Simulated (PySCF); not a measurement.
The 42-electron isoelectronic series, spin-free X2C

Calculated with PySCF 2.14 from differences of total energies of unrestricted determinants, without spin-orbit coupling. Each ion has its own even-tempered basis scaled to its charge (21s15p10d4f4g for the first); frozen: [Ar] 3d10. Ionisation energies in eV.

| ion | configuration | UHF | NIST (with spin-orbit, Breit and QED) |
| --- | --- | --- | --- |
| I(11+) | [Kr] 4d6 (5D) | 246.17 | 247 ± 2.5 (t) |
| Cs(13+) | [Kr] 4d6 (5D) | 315.83 | 316 ± 3 (t) |
| Ce(16+) | [Kr] 4d6 (5D) | 433.90 | 435 ± 3 (t) |
| Pr(17+) | [Kr] 4d6 (5D) | 476.82 | 478 ± 3 (t) |
| Nd(18+) | [Kr] 4d6 (5D) | 521.50 | 522 ± 3 (t) |
| Pt(36+) | [Kr] 4d6 (5D) | 1625.3 | 1624 ± 5 (t) |
| Po(42+) | [Kr] 4d6 (5D) | 2120.3 | 2115 ± 4 (t) |
| Th(48+) | [Kr] 4d6 (5D) | 2679.5 | 2669 ± 4 (t) |
| Pa(49+) | [Kr] 4d6 (5D) | 2778.9 | 2766 ± 4 (t) |

**Question.** Interpolate the row of Ho(25+).

**Answer.** configuration [Kr] 4d6 (5D); UHF 883.16; NIST (with spin-orbit, Breit and QED) 885 ± 4 (t).

Each ion has its own basis, so a series isn't perfectly smooth.

NIST values marked (s) are semi-empirical, (t) theoretical. Open shells are high-spin determinants of the terms that Hund's rules give; for the heavier ions, far from LS coupling, these are not the ground levels.

Spin-orbit coupling of the open shells is absent from the calculated values and included in NIST's; it grows fast with Z.
